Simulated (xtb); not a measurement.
Species: CH$_{4}$Si, SMILES `[CH][SiH3]` (charge 0, multiplicity 3).

### Question
Give a relaxed geometry from GFN2-xTB (xtb).

### Answer
This is not unique; one that fits is the end point of this relaxation (other conformers can exist; outside a Z-matrix the atoms follow the SMILES, hydrogens last).
Z-matrix (Å, degrees):
```
Si
H 1 1.4644
H 1 1.4719 2 109.02
H 1 1.4732 2 109.29 3 118.67
C 1 1.8084 2 109.00 3 -120.87
H 5 1.0705 1 148.07 2 -167.82
```
